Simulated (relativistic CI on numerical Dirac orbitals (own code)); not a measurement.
## One change at a time: Og¹⁴⁺

Base calculation: Dirac-Coulomb-Breit CI, separate exchange-only KLI orbitals for each configuration, QED by a radiative potential, unscaled Slater integrals.

Configuration list (outside the closed core [Xe] 4f14 5d10 5f14): 6s2 6p6 6d4, 6s2 6p6 6d3 7s, 6s2 6p6 6d3 6f, 6s2 6p5 6d5, 6s2 6p6 6d3 7p, 6s2 6p6 6d2 7s 7p, 6s2 6p6 6d3 5g, 6s2 6p6 6d2 6f 7s, 6s2 6p6 6d2 5g 7p, 6s2 6p6 6d3 8s, 6s2 6p6 6d2 7s2, 6s2 6p6 6d 6f 7s2, 6s2 6p6 6d 7s2 7p, 6s2 6p6 6d 5g 7s2, 6s2 6p6 6d 7s2 8s, 6p6 6d6, 6p5 6d7. Double excitations out of closed p, d and f shells are left out; levels of such configurations are missing from the list, as are those of other unlisted configurations, and high levels can miss mixing partners.

The lowest level and the first level of each name with at least 55 % of one term (blank where a level has no safe partner in the second run):

| Level | Base (cm⁻¹) | Shift (cm⁻¹) |
| --- | --- | --- |
| 6s2 6p6 6d4 3P_0 | 0 | 0 |
| 6s2 6p6 6d4 5D_1 | 58007 | +1154 |
| 6s2 6p6 6d4 5D_0 | 128725 | +2283 |
| 6s2 6p6 6d4 3H_5 | 141671 | +2361 |
| 6s2 6p6 6d4 3G_4 | 152690 | +2371 |
| 6s2 6p6 6d4 3G_5 | 214660 | +3509 |
| 6s2 6p6 6d4 1S_0 | 240022 | +3265 |
| 6s2 6p6 6d4 1G_4 | 247086 | +3450 |
| 6s2 6p6 6d3 7s 5F_1 | 278636 | -148 |
| 6s2 6p6 6d3 7s 5F_3 | 338444 | +985 |
| 6s2 6p6 6d3 7s 3F_2 | 357977 | +1004 |
| 6s2 6p6 6d3 7s 3P_0 | 370265 | +1022 |
| 6s2 6p6 6d3 7s 3H_6 | 432086 | +2172 |

At this charge energies of transitions that change n are usually good to better than 1 %, and those within a shell (Δn = 0) to a few per cent. Terms inside the open d or f shell come out 10 to 20 % too wide with unscaled integrals. Levels and lines within the n = 5 or 6 shells can be off by up to 10 % or somewhat more, and those that change n by about 2 %, since core polarisation is missing.

Q: One thing was changed in a second run, which moved the levels as shown. Which?
A. Breit term removed
B. configuration mixing switched off
C. QED terms removed

A: A. Breit term removed. The Breit term mainly narrows fine-structure intervals, so removing it widens them.

LS names give the leading component of a level, which can be under half, so a name can repeat, a term be missing and a line seem to break the LS rules.

Of two timed runs behind this, the shorter took 1.9 s of wall time and the longer 2.1 s, on one thread of Intel Xeon 6975P-C (Granite Rapids). The hosts were shared with other jobs, which can slow a run.
